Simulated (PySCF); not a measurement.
Ground-state electric properties of a mixed set of molecules.

All values: CAM-B3LYP/def2-SVPD (PySCF) at GFN2-xTB geometries, gas phase, one conformer each. Core orbitals are frozen in the response; Δα² is half the sum of the squared differences of the principal polarisabilities.

(1) Rank by HOMO–LUMO gap, lowest first.
A. `CC#N` (C2H3N)
B. `[C@@H](C#N)(C)[C@H](Cl)C` (C5H8ClN)
C. `C=CC(=C)C(=C)C` (C7H10)
D. `FC(F)O[C@]1([SiH3])C[SiH2]1` (C3H8F2OSi2)
E. `CC1=NC=C(F)P=C1` (C5H5FNP)

(2) Rank by mean static polarisability, lowest first.
A. `C=CC(=C)C(=C)C` (C7H10)
B. `CC#N` (C2H3N)
C. `FC(O[C@]1([SiH2]C1)[SiH3])F` (C3H8F2OSi2)
D. `C[C@@H](Cl)[C@@H](C)C#N` (C5H8ClN)
E. `Cc1cpc(F)cn1` (C5H5FNP)
F. `O=CC1=CC=CO1` (C5H4O2)

(3) Rank by dipole moment, lowest first.
A. `[CH3:1][P@@:2](=[O:3])([OH:4])[c:5]1[cH:6][cH:7][o:8][cH:9]1` with C1–P2–O4–H -136°, C1–P2–C5–C6 112°
B. `[CH2:1]=[CH:2][C:3](=[CH2:4])[C:5](=[CH2:6])[CH3:7]` with C1–C2–C3–C4 -179°, C2–C3–C5–C6 81°
C. `[F:1][CH:2]([F:3])[O:4][C@:5]1([SiH3:6])[CH2:7][SiH2:8]1` with F1–C2–O4–C5 145°, C2–O4–C5–Si6 67°
D. acetonitrile, `CC#N`
E. `[CH3:1][C@@H:2]([Cl:3])[C@@H:4]([CH3:5])[C:6]#[N:7]` with C1–C2–C4–C5 -56°

Answers

(1) E (7.65 eV), C (8.18 eV), D (8.99 eV), B (11.22 eV), A (11.97 eV).

(2) B (4.20 Å³), F (9.64 Å³), D (11.26 Å³), A (12.77 Å³), E (12.99 Å³), C (14.10 Å³).

(3) B (0.33 D), E (2.12 D), A (2.58 D), C (3.71 D), D (4.03 D).

All values together:

```tsv
SMILES	formula	μ (D)	HOMO (eV)	LUMO (eV)	α (Å³)	Δα (Å³)	electrons	α per electron (Å³)
C[C@@H](Cl)[C@@H](C)C#N	C5H8ClN	2.12	-10.30	0.92	11.26	3.64	62	0.182
C[P@@](=O)(O)c1ccoc1	C5H7O3P	2.58	-8.47	0.58	12.73	4.36	76	0.168
O=Cc1ccco1	C5H4O2	3.78	-8.55	-0.87	9.64	7.08	50	0.193
Cc1cpc(F)cn1	C5H5FNP	2.03	-8.83	-1.18	12.99	7.31	66	0.197
FC(F)O[C@]1([SiH3])C[SiH2]1	C3H8F2OSi2	3.71	-8.53	0.46	14.10	3.72	80	0.176
CC#N	C2H3N	4.03	-11.00	0.98	4.20	2.17	22	0.191
C=CC(=C)C(=C)C	C7H10	0.33	-7.92	0.25	12.77	4.19	52	0.246
```

Conformers: `[CH3:1][C@@H:2]([Cl:3])[C@@H:4]([CH3:5])[C:6]#[N:7]` with C1–C2–C4–C5 -56°; `[CH3:1][P@@:2](=[O:3])([OH:4])[c:5]1[cH:6][cH:7][o:8][cH:9]1` with C1–P2–O4–H -136°, C1–P2–C5–C6 112°; `[O:1]=[CH:2][c:3]1[cH:4][cH:5][cH:6][o:7]1` with O1–C2–C3–C4 0°; `[F:1][CH:2]([F:3])[O:4][C@:5]1([SiH3:6])[CH2:7][SiH2:8]1` with F1–C2–O4–C5 145°, C2–O4–C5–Si6 67°; `[CH2:1]=[CH:2][C:3](=[CH2:4])[C:5](=[CH2:6])[CH3:7]` with C1–C2–C3–C4 -179°, C2–C3–C5–C6 81°.

Problem. How closely does the mean polarisability follow the number of electrons in this set?

Solution. The correlation coefficient is 0.92; α per electron runs from 0.168 to 0.246 Å³.

Time and hardware: 7 timed runs behind this (TDDFT CAM-B3LYP/def2-SVPD; inputs of 6 to 17 atoms) took 3.5 s to 2 min of wall time each (median 57 s), on one thread of Arm Neoverse N1 or Arm Neoverse V2 (where recorded). Some hosts were shared with other jobs.
